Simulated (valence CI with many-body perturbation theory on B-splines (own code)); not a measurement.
E1 transitions of Bk LXXXV

Calculated by configuration interaction combined with many-body perturbation theory (CI+MBPT): three valence electrons over a frozen Dirac-Fock core [Ne], radial functions for each j: 11 s, 11 p, 9 d, 7 f, 5 g, 2 h, 1 i, with the one-electron correlation potential Σ1, the two-electron term Σ2, the three-electron term Σ3, Breit, model QED; selected CI, second order for the rest (own B-spline code, finite nucleus).

The last digits are not significant, and no measured levels were compared; by estimate large intervals hold to a few tenths of a per cent, small ones and those within an open d or f shell to about a per cent.

Lines 1 to 50 of 273 in falling wavelength, among levels below 299.73 Ry, chosen from the strongest by gf and those to the six lowest levels. Wavelengths and rates use the calculated energies. Electric multipoles are in the length gauge, E1 and E2 with the static RPA response of the core. Weak lines are less certain than strong ones. Lines between different terms over intervals too small for the method are left out, as are lines whose strength nearly cancels. The highest levels of a list are the least certain.

Levels are named by their leading jj configuration (3d3/2^4 stands for four electrons in 3d with j = 3/2), which in mixed levels can hold well under half, so a name can repeat and another be missing. Letters in brackets count levels of one name in rising energy.

| λ vac (nm) | Upper | Lower | A (s⁻¹) | log gf | Branch % |
| --- | --- | --- | --- | --- | --- |
| 5.626 | (3s 3p1/2 3p3/2) J=3/2 [a] | (3s^2 3p3/2) J=3/2 | 3.79e+09 | -2.14 | 1.7 |
| 5.522 | (3p1/2 3p3/2 3d5/2) J=7/2 [b] | (3s 3p3/2 3d5/2) J=5/2 [b] | 1.27e+10 | -1.33 | 0.1 |
| 5.401 | (3p1/2 3p3/2 3d5/2) J=9/2 | (3s 3p3/2 3d5/2) J=7/2 [b] | 1.80e+10 | -1.10 | 0.2 |
| 5.059 | (3s 3p1/2 3d3/2) J=3/2 [a] | (3s 3p1/2 3p3/2) J=3/2 [b] | 1.22e+09 | -2.73 | 0.7 |
| 5.022 | (3p1/2 3d3/2^2) J=5/2 | (3p1/2 3p3/2 3d3/2) J=3/2 [b] | 2.47e+10 | -1.25 | 0.4 |
| 5.015 | (3s 3p1/2 3p3/2) J=5/2 | (3s^2 3p3/2) J=3/2 | 3.28e+10 | -1.13 | 97.0 |
| 4.995 | (3s 3p1/2 3d5/2) J=7/2 | (3s^2 3d5/2) J=5/2 | 4.83e+10 | -0.84 | 4.8 |
| 4.808 | (3s 3d3/2 3d5/2) J=7/2 [a] | (3s 3p3/2 3d5/2) J=5/2 [b] | 2.62e+10 | -1.14 | 0.1 |
| 4.795 | (3p1/2 3d3/2^2) J=3/2 | (3s 3d3/2^2) J=5/2 | 3.77e+10 | -1.28 | 0.1 |
| 4.785 | (3p1/2 3p3/2 3d3/2) J=7/2 | (3s 3p3/2 3d3/2) J=5/2 [b] | 2.68e+10 | -1.13 | 0.1 |
| 4.781 | (3p1/2 3p3/2 3d5/2) J=9/2 | (3s 3p3/2 3d5/2) J=7/2 [a] | 1.94e+10 | -1.18 | 0.2 |
| 4.722 | (3s 3p1/2 3d5/2) J=5/2 [b] | (3s^2 3d5/2) J=5/2 | 3.87e+10 | -1.11 | 3.5 |
| 4.684 | (3p1/2 3p3/2 3d5/2) J=5/2 [a] | (3s 3p3/2 3d5/2) J=3/2 [a] | 4.73e+10 | -1.03 | 0.4 |
| 4.683 | (3p1/2 3p3/2 3d3/2) J=7/2 | (3s 3p3/2 3d3/2) J=7/2 | 3.62e+10 | -1.02 | 0.1 |
| 4.674 | (3p1/2 3p3/2^2) J=1/2 | (3s 3p3/2^2) J=1/2 | 7.31e+10 | -1.32 | 0.3 |
| 4.648 | (3s 3p1/2^2) J=1/2 | (3s^2 3p1/2) J=1/2 | 8.51e+10 | -1.26 | 100.0 |
| 4.648 | (3s 3p1/2 3d5/2) J=3/2 | (3s^2 3d5/2) J=5/2 | 5.34e+10 | -1.16 | 2.3 |
| 4.641 | (3s 3p1/2 3d3/2) J=3/2 [a] | (3s 3p1/2 3p3/2) J=5/2 | 6.66e+09 | -2.07 | 3.9 |
| 4.603 | (3s 3p1/2 3p3/2) J=3/2 [b] | (3s^2 3p3/2) J=3/2 | 5.39e+10 | -1.16 | 1.0 |
| 4.554 | (3p1/2 3p3/2 3d5/2) J=3/2 [b] | (3s 3p3/2 3d5/2) J=1/2 | 5.41e+10 | -1.17 | 0.3 |
| 4.544 | (3p1/2^2 3p3/2) J=3/2 | (3s 3p1/2 3p3/2) J=3/2 [b] | 7.50e+10 | -1.03 | 2.2 |
| 4.517 | (3s 3p1/2 3d3/2) J=5/2 | (3s 3p1/2 3p3/2) J=3/2 [b] | 2.34e+10 | -1.37 | 40.1 |
| 4.500 | (3p1/2^2 3d5/2) J=5/2 | (3s 3p1/2 3d5/2) J=3/2 | 6.70e+10 | -0.91 | 5.6 |
| 4.467 | (3s 3p3/2 3d3/2) J=5/2 [a] | (3s 3p3/2^2) J=5/2 | 4.70e+10 | -1.07 | 0.4 |
| 4.446 | (3p1/2 3p3/2 3d5/2) J=3/2 [a] | (3s 3p3/2 3d5/2) J=5/2 [a] | 8.21e+10 | -1.01 | 0.5 |
| 4.433 | (3p1/2^2 3d5/2) J=5/2 | (3s 3p1/2 3d5/2) J=5/2 [b] | 6.91e+10 | -0.91 | 5.7 |
| 4.409 | (3p1/2 3p3/2 3d3/2) J=5/2 [a] | (3s 3p3/2 3d3/2) J=5/2 [a] | 6.09e+10 | -0.97 | 0.5 |
| 4.393 | (3p1/2 3p3/2 3d5/2) J=5/2 [a] | (3s 3p3/2 3d5/2) J=5/2 [a] | 4.59e+10 | -1.10 | 0.4 |
| 4.376 | (3p1/2 3p3/2 3d5/2) J=7/2 [b] | (3s 3p3/2 3d5/2) J=7/2 [a] | 4.02e+10 | -1.03 | 0.4 |
| 4.272 | (3s 3p1/2 3p3/2) J=1/2 | (3s^2 3p3/2) J=3/2 | 6.43e+10 | -1.45 | 0.2 |
| 4.247 | (3p1/2 3p3/2 3d5/2) J=5/2 [b] | (3s 3p3/2 3d5/2) J=7/2 [a] | 6.92e+10 | -0.95 | 0.3 |
| 4.246 | (3p1/2 3p3/2^2) J=3/2 | (3s 3p3/2^2) J=5/2 | 1.06e+11 | -0.94 | 0.4 |
| 4.240 | (3p1/2^2 3d3/2) J=3/2 | (3s 3p1/2 3d3/2) J=5/2 | 1.41e+11 | -0.82 | 48.4 |
| 4.217 | (3p1/2^2 3d3/2) J=3/2 | (3p1/2^2 3p3/2) J=3/2 | 9.29e+10 | -1.00 | 31.9 |
| 4.217 | (3s 3p1/2 3d3/2) J=3/2 [a] | (3s 3p1/2 3p3/2) J=3/2 [a] | 2.14e+10 | -1.64 | 12.5 |
| 4.216 | (3p1/2^2 3d5/2) J=5/2 | (3s 3p1/2 3d5/2) J=7/2 | 1.29e+11 | -0.68 | 10.7 |
| 4.214 | (3p1/2 3p3/2 3d5/2) J=7/2 [a] | (3s 3p3/2 3d5/2) J=9/2 | 9.89e+10 | -0.68 | 0.5 |
| 4.203 | (3p1/2^2 3p3/2) J=3/2 | (3s 3p1/2 3p3/2) J=5/2 | 1.17e+11 | -0.91 | 3.4 |
| 4.199 | (3p1/2 3p3/2 3d3/2) J=5/2 [b] | (3s 3p3/2 3d3/2) J=7/2 | 1.05e+11 | -0.78 | 0.3 |
| 4.181 | (3s 3p1/2 3d3/2) J=5/2 | (3s 3p1/2 3p3/2) J=5/2 | 1.77e+10 | -1.56 | 30.3 |
| 4.152 | (3p1/2 3d3/2^2) J=5/2 | (3p1/2 3p3/2 3d3/2) J=5/2 [a] | 3.75e+10 | -1.24 | 0.6 |
| 4.123 | (3p1/2 3p3/2 3d5/2) J=9/2 | (3s 3p3/2 3d5/2) J=9/2 | 6.93e+10 | -0.75 | 0.8 |
| 4.022 | (3p1/2 3d3/2^2) J=3/2 | (3p1/2 3p3/2 3d3/2) J=5/2 [b] | 7.51e+10 | -1.14 | 0.2 |
| 3.935 | (3s 3p1/2 3d3/2) J=1/2 | (3s 3p1/2 3p3/2) J=3/2 [b] | 5.15e+09 | -2.62 | 0.0 |
| 3.853 | (3p1/2^2 3p3/2) J=3/2 | (3s 3p1/2 3p3/2) J=3/2 [a] | 1.66e+10 | -1.83 | 0.5 |
| 3.834 | (3s 3p1/2 3d3/2) J=5/2 | (3s 3p1/2 3p3/2) J=3/2 [a] | 1.73e+07 | -4.64 | 0.0 |
| 3.715 | (3s 3p1/2 3d3/2) J=3/2 [b] | (3s 3p1/2 3p3/2) J=3/2 [b] | 2.59e+09 | -2.67 | 0.0 |
| 3.658 | (3s^2 3d3/2) J=3/2 | (3s^2 3p3/2) J=3/2 | 1.96e+08 | -3.80 | 0.0 |
| 3.485 | (3s 3p1/2 3d3/2) J=3/2 [b] | (3s 3p1/2 3p3/2) J=5/2 | 2.46e+10 | -1.75 | 0.0 |
| 3.406 | (3s 3p1/2 3d3/2) J=1/2 | (3s 3p1/2 3p3/2) J=3/2 [a] | 1.09e+10 | -2.42 | 0.0 |

Cost: the calculation behind this took 1.7 min on one thread of Arm Neoverse V1. The host was shared, so the time is rough.
